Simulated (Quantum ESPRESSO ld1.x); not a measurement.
Species: At70+. Configuration: [Ne] 3s2 3p3. Calculated with ld1.x of Quantum ESPRESSO 7.5: Dirac Kohn-Sham, LDA (Slater exchange, VWN5 correlation), spin-unpolarised, spherical densities, point nucleus; open shells fill j = l - 1/2 first.

Normalised radial functions P(r) = r R(r) (large component), r in bohr:

```
   r/bohr * 3p1/2 (the largest magnitude, 2.86, reaches the edge; | marks zero)
0.0006657                             *
 0.000939                             |*
 0.001335                             |*
 0.001899                             |*
   0.0027                             | *
 0.003839                             |  *
 0.005458                             |   *
 0.007761                             |     *
  0.01095                             |        *
  0.01557                             |           *
  0.02213                             |               *
  0.03147                             |                *
  0.04475                             |           *
  0.06363                             *
  0.09048            *                |
   0.1276  *                          |
   0.1815       *                     |
    0.258                    *        |
   0.3669                            *|
   0.5217                             *
   0.7418                             *
```

3p1/2: eigenvalue -9124.8 eV, 1 radial node at r = 0.0633 bohr, <r> = 0.144 bohr, 90 % of the charge inside 0.215 bohr.

Time and hardware: the calculation behind this took 0.72 s of wall time on one thread (processor not recorded).
